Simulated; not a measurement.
Program: an electronic-structure code. Geometries: PBE0-D4/def2-TZVP. ΔE: electronic, gas phase. CCSD(T)/CBS is the MP2 limit (def2-TZVPP, def2-QZVPP) plus CCSD(T) − MP2 in def2-TZVPP, frozen cores. DFT in def2-TZVPP. B3LYP here is the variant with VWN-RPA as its local correlation; programs differ in this. def2 core potentials past Kr. For Ge, Sb outer-core shells are correlated without core-valence functions, which leaves a few kJ/mol of doubt a bond. Scalar relativity is left out up to krypton. Each species was taken in one conformer, which may not be the lowest.

Reaction (redistribution): `[SiH3][SbH2]` + `C[SiH](O)[GeH2][OH]` → `C[SiH](O)[SbH2]` + `[OH][GeH2][SiH3]`

`[SiH3][SbH2]`:

Z-matrix (Å, degrees):
```
Si
Sb 1 2.574
H 1 1.485 2 112.8
H 1 1.487 2 108.7 3 -121.0
H 1 1.487 2 108.6 3 121.0
H 2 1.708 1 90.9 3 -46.0
H 2 1.709 1 91.0 3 45.5
```

`C[SiH](O)[GeH2][OH]`:

```xyz
13

C    -0.304    1.337    1.238
Si   -0.056   -0.433    0.704
O    -1.297   -1.427    1.165
Ge    0.058   -0.584   -1.677
O     1.437    0.436   -2.220
H    -0.295    1.433    2.328
H     0.502    1.958    0.838
H    -1.253    1.730    0.866
H     1.238   -0.918    1.277
H    -1.431   -1.578    2.102
H    -1.150    0.043   -2.396
H     0.270   -2.024   -2.198
H     2.283    0.027   -2.027
```

`C[SiH](O)[SbH2]`:

Cartesian coordinates in Å:
```
C 0.459 -1.181 0.563
Si 0.400 0.607 0.032
O 0.053 1.616 1.299
Sb -1.430 1.121 -1.699
H 0.675 -1.821 -0.297
H 1.243 -1.344 1.309
H -0.496 -1.493 0.990
H 1.722 0.965 -0.566
H 0.666 1.630 2.036
H -2.491 0.006 -0.954
H -0.801 -0.105 -2.714
```

`[OH][GeH2][SiH3]`:

Z-matrix (Å, degrees):
```
Ge
Si 1 2.389
O 1 1.791 2 109.9
H 1 1.536 2 113.0 3 115.2
H 1 1.546 2 111.3 3 -121.0
H 2 1.488 1 110.2 3 177.8
H 2 1.488 1 109.3 3 58.3
H 2 1.486 1 110.4 3 -61.5
H 3 0.960 1 112.4 2 -65.1
```

**Question.** Is it downhill or uphill in electronic energy at CCSD(T)/CBS, and by how much? (An estimate is asked.)

**Answer.** Computed: Nearly level: ΔE = -2.6 kJ/mol.

**Question.** What do these levels give: B3LYP-D4, ωB97X-V, PBE0, MP2/def2-TZVPP, HF/def2-QZVPP, HF/CBS(def2)? (Best estimate.)

**Answer.** Computed: B3LYP-D4 -1.2, ωB97X-V -1.2, PBE0 -1.1, MP2/def2-TZVPP -2.5, HF/def2-QZVPP 0.0, HF/CBS(def2) -0.1 kJ/mol.

Largest T1 diagnostic among the species: 0.014.

Wall times of runs on species here (7 to 13 atoms): PBE0-D4/def2-TZVPP single point (4 runs), 1.8 to 9 s each on 2 to 4 threads, plus one NVIDIA H100 GPU for one of the runs; wB97X-V/def2-TZVPP single point (4 runs), 4.7 to 9.5 s each on 2 to 4 threads, plus one NVIDIA H100 GPU for one of the runs; PBE0-D4/def2-TZVP relaxation (4 runs), 16 to 49 s each on 2 to 4 threads, plus one NVIDIA H100 GPU for one of the runs; PBE0-D4/def2-TZVP vibrational analysis (2 runs), 64 to 92 s each on 2 threads. They ran on AMD EPYC 7R13 or Arm Neoverse V1 (where recorded). Some hosts and some GPUs were shared, and the program was a development build.
